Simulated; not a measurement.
Consider the redistribution: `[OH][GaH][OH]` + `OCS[SiH3]` → `[OH][Ga]([OH])[OH]` + `CS[SiH3]`.

Computed with an electronic-structure code on PBE0-D4/def2-TZVP structures; ΔE is electronic, products minus reactants. CCSD(T)/CBS adds triple-zeta CCSD(T) − MP2 to the extrapolated MP2 energy (def2 sets, frozen cores). Functionals use def2-TZVPP. B3LYP here is the variant with VWN-RPA as its local correlation; programs differ in this. For Ga outer-core shells are correlated without core-valence functions, which leaves a few kJ/mol of doubt a bond. Scalar relativity is left out up to krypton. One conformer a species, not always the lowest.

```tsv
level	ΔE (kJ/mol)	difference from CCSD(T)/CBS
PBE-D4	-119.3	18.3
revPBE-D4	-118.9	18.7
r2SCAN-D4	-129.1	8.5
r2SCANh-D4	-130.5	7.1
r2SCAN0-D4	-132.4	5.2
BHLYP-D4	-134.4	3.2
PBE	-120.3	17.3
r2SCAN	-129.4	8.2
B3LYP	-129.6	8.0
r2SCANh	-130.7	6.9
LC-ωPBE	-132.7	4.9
HF/def2-SVP	-135.4	2.2
SCS-MP2/def2-TZVPP	-145.4	-7.8
CCSD(T)/def2-TZVPP	-139.2	-1.6
MP2/def2-QZVPP	-146.6	-9.0
SCS-MP2/def2-QZVPP	-144.8	-7.2
CCSD(T)/CBS	-137.6	0
```

Largest T1 diagnostic among the species: 0.015.

From BLYP to BHLYP (50 % exact exchange), in def2-TZVPP and without D4, ΔE moves by −9.4 kJ/mol. At CCSD(T), def2-SVP lies +3.5 kJ/mol from the extrapolated value and def2-TZVPP −1.6 kJ/mol. Leaving LDA and LC-ωPBE aside and taking each functional with its dispersion term where it has one, the values, not all of them listed here, spread over 18.5 kJ/mol, from PBE-QIDH to revPBE-D4. LDA lies +10.1 kJ/mol from PBE without D4.

CCSD(T)/CBS has its own doubt, a few kJ/mol and more with outer-core shells, so smaller differences from it don't rank the levels.

Wall times of runs on species here (6 to 10 atoms): revPBE-D4/def2-TZVPP single point (4 runs), 0.85 to 3 s each; BHLYP-D4/def2-TZVPP single point (4 runs), 1.1 to 4.4 s each; MP2/def2-QZVPP single point (3 runs), 5.5 to 29 s each; PBE0-D4/def2-TZVP vibrational analysis (4 runs), 31 s to 3 min each. They ran on 2 to 4 threads of various AMD EPYC and Arm Neoverse processors. The hosts were shared, so the times are rough. The program was a development build.
